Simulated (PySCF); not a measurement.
Species: C4H5BrO.
Geometry (PBE0-D3(BJ)/def2-SVP, Å), atoms numbered from 1 in this order:
```
atom  x, y, z in Å
C1    -2.2195   -0.6806   -0.4169
C2    -0.9364   -0.3756   -0.5823
O3    -0.1352   -0.1019    0.4890
C4     1.1805    0.0998    0.3199
C5     1.8301    1.1204    0.8746
Br6    2.1025   -1.2416   -0.6732
H7    -2.6635   -0.7379    0.5789
H8    -2.8424   -0.8738   -1.2900
H9    -0.4489   -0.3122   -1.5598
H10    2.9126    1.2059    0.8021
H11    1.2585    1.8686    1.4270
```

Theory: core-valence-separated Tamm–Dancoff BHandHLYP/aug-pcX-1 (pcseg-1 on H, def2-SVPD on Br) in PySCF, non-relativistic, gas phase, PBE0-D3(BJ)/def2-SVP geometry. Absolute energies from this functional tend to lie a few eV below measured edges; no shift was applied.

The lowest roots of each edge with f over 0.003 (five at most, numbered afresh; weaker and dark ones are left out), with transition dipoles (au) in the frame of the coordinates:

| root | edge | E (eV) | μx | μy | μz |
| --- | --- | --- | --- | --- | --- |
| 1 | C | 282.77 | -0.0203 | 0.0865 | -0.0039 |
| 2 | C | 282.79 | -0.0098 | 0.0480 | -0.0752 |
| 3 | C | 284.34 | 0.0238 | -0.0960 | 0.0051 |
| 4 | C | 285.34 | -0.0110 | 0.0461 | -0.0879 |
| 5 | C | 285.50 | 0.0388 | 0.0098 | -0.0018 |
| 6 | O | 533.96 | -0.0191 | -0.0211 | 0.0184 |
| 7 | O | 534.66 | -0.0252 | 0.0298 | 0.0050 |
| 8 | O | 535.59 | 0.0017 | -0.0001 | 0.0171 |
| 9 | O | 536.05 | -0.0061 | 0.0036 | 0.0338 |
| 10 | O | 536.35 | -0.0174 | -0.0022 | -0.0118 |

Question: What are the oscillator strengths?

Answer: f = (2/3) ΔE |μ|², with ΔE in hartree (27.2114 eV):

```
root  ΔE (Eh)  |μ|² (au)      f  core hole on
   1  10.3918   0.007910  0.055            C1
   2  10.3925   0.008055  0.056            C5
   3  10.4493   0.009808  0.068            C2
   4  10.4861   0.009973  0.070            C4
   5  10.4921   0.001605  0.011            C5
   6  19.6226   0.001149  0.015            O3
   7  19.6483   0.001548  0.020            O3
   8  19.6826   0.000295  0.004            O3
   9  19.6994   0.001193  0.016            O3
  10  19.7104   0.000447  0.006            O3
```

Question: Molecules are fixed in this frame and the field points along x. What effective strengths 3 f cos²θ do the roots have (θ between field and μ)?

Answer: root 1 (C1): 0.009, root 2 (C5): 0.002, root 3 (C2): 0.012, root 4 (C4): 0.003, root 5 (C5): 0.032, root 6 (O3): 0.014, root 7 (O3): 0.025, root 8 (O3): 0.000, root 9 (O3): 0.001, root 10 (O3): 0.012. Root 5 is the strongest. Averaged over all orientations cos²θ is 1/3, which gives f back.

 Relativistic effects, spin–orbit coupling among them, are left out although an element past zinc is present.

One conformer stands for the species.

Cost: the PySCF run behind this (11 atoms in its input) took 34 s of wall time on one thread of AMD EPYC, with a peak memory of 0.93 GiB. The host was shared, so the time is rough.
